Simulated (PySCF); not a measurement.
Computed data sheet: `[O]=[Nb-](=[O])([OH])[OH]` ([NbO2(OH)2]-)

Species: [NbO2(OH)2]- (charge -1 and singlet state).
Bonds: Nb1–O2, Nb1–O3, Nb1–O4, Nb1–O6. Hydrogens: H5 on O4; H7 on O6.

PBE0-D3(BJ)/def2-SVP geometry optimisation, gas phase, def2 core potentials past Kr (PySCF):

* Point group: Cs
* Rotational constants A, B, C: 3.494, 3.182, 2.986 GHz

**B3LYP/pcSseg-1 (def2-TZVP on Nb) ground state and GIAO shieldings (PySCF)**

- HOMO energy: -2.05 eV
- LUMO energy: 3.58 eV
- HOMO–LUMO gap: 5.63 eV
- 1H chemical shifts (computed TMS as zero) by class: 3.31 (H5/H7) ppm

Monoisotopic mass of the ion (most abundant isotopes, electron mass counted): 158.9022 u.

The rotational constants make it an asymmetric top with κ = (2B − A − C)/(A − C) = -0.23, nearer the prolate limit (−1). With B = h/(8π²I), that is 505.379 GHz u Å² over I, the principal moments of inertia are 144.6, 158.8 and 169.3 u Å² (most abundant isotopes); the inertial defect Ic − Ia − Ib is -134.1 u Å² (zero for a rigid planar frame, negative otherwise).

Atoms past krypton carry effective core potentials; spin–orbit coupling is left out. Atoms bound to Nb lack the heavy atom's spin–orbit term in their shielding, so their NMR values are less reliable. No diffuse functions stand in pcSseg-1 (def2-TZVP on Nb), which bears on an anion's orbital energies.

Wall time of the runs with 7 atoms in the input: B3LYP/pcSseg-1 Nb:def2-TZVP NMR shielding, 7.4 s; PBE0-D3(BJ)/def2-SVP geometry optimisation, 46 s. They ran on one thread (processor not recorded). Each time covers all that its run computed.
